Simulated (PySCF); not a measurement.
C$_{3}$H$_{9}$O$_{4}$Si, charge -1, singlet, geometry from GFN2-xTB (a state made from the parent by changing its charge) (in this run its highest filled SCF level lies above zero, so its values depend strongly on the basis, on diffuse functions most of all). Base run: CCSD/STO-3G (PySCF).

The PySCF input:
```python
from pyscf import gto, scf, cc

mol = gto.M(
    atom='''
C    -0.28071699    2.27170060    0.27449872
O    -0.09760462    1.29720754   -0.68989778
Si    0.05791588   -0.33604541   -0.25867133
O     0.25046970   -1.21306027   -1.50309401
O    -1.24524834   -0.63426799    0.75526877
C    -2.44777024   -0.79704826    0.10866932
O     1.23254140   -0.35197576    0.93919993
C     2.52287744   -0.23933130    0.47770883
H    -0.36587870    3.24610308   -0.22545273
H    -1.19256683    2.09516575    0.86064947
H     0.56230897    2.30876910    0.97763746
H    -2.76528905    0.13096642   -0.38754502
H    -2.37671790   -1.56670478   -0.66713248
H    -3.21346606   -1.08705624    0.83898582
H     3.21836406   -0.36828278    1.31641569
H     2.70036910    0.74363719    0.01873827
H     2.73444798   -0.99311638   -0.28797457
''',
    basis='sto-3g',
    charge=-1,
    verbose=5,
)

mf = scf.RHF(mol)
mf.kernel()

mycc = cc.CCSD(mf)
mycc.kernel()
print('E(CCSD) = %.10f' % mycc.e_tot)
```

The base run was repeated with changes; each row names its change, and settings that it needs were set with it.

```json
[
 {"change": "base", "ΔE vs base (mEh)": "0.000", "MP2 correlation (Eh)": "-0.32939", "CC correlation without the perturbative part (Eh)": "-0.40986", "basis functions": "53"},
 {"change": "cc.iterative_damping = 0.8", "ΔE vs base (mEh)": "0.000", "MP2 correlation (Eh)": "-0.32939", "CC correlation without the perturbative part (Eh)": "-0.40986", "basis functions": "53"},
 {"change": "cc.conv_tol = 1e-9", "ΔE vs base (mEh)": "0.000", "MP2 correlation (Eh)": "-0.32939", "CC correlation without the perturbative part (Eh)": "-0.40986", "basis functions": "53"},
 {"change": "method = ccsd(t)", "ΔE vs base (mEh)": "-12.585", "MP2 correlation (Eh)": "-0.32939", "CC correlation without the perturbative part (Eh)": "-0.40986", "basis functions": "53"},
 {"change": "cc.diis_space = 10", "ΔE vs base (mEh)": "0.000", "MP2 correlation (Eh)": "-0.32939", "CC correlation without the perturbative part (Eh)": "-0.40986", "basis functions": "53"},
 {"change": "cc.diis_space = 3", "ΔE vs base (mEh)": "0.000", "MP2 correlation (Eh)": "-0.32939", "CC correlation without the perturbative part (Eh)": "-0.40986", "basis functions": "53"},
 {"change": "method = cisd", "ΔE vs base (mEh)": "58.978", "MP2 correlation (Eh)": "-", "CC correlation without the perturbative part (Eh)": "-", "basis functions": "53"},
 {"change": "frozen = 11", "ΔE vs base (mEh)": "4.151", "MP2 correlation (Eh)": "-0.32470", "CC correlation without the perturbative part (Eh)": "-0.40570", "basis functions": "53"},
 {"change": "density fitting = JK and correlation", "ΔE vs base (mEh)": "-0.796", "MP2 correlation (Eh)": "-0.32932", "CC correlation without the perturbative part (Eh)": "-0.40980", "basis functions": "53"},
 {"change": "frozen = 12", "ΔE vs base (mEh)": "4.592", "MP2 correlation (Eh)": "-0.32422", "CC correlation without the perturbative part (Eh)": "-0.40526", "basis functions": "53"}
]
```
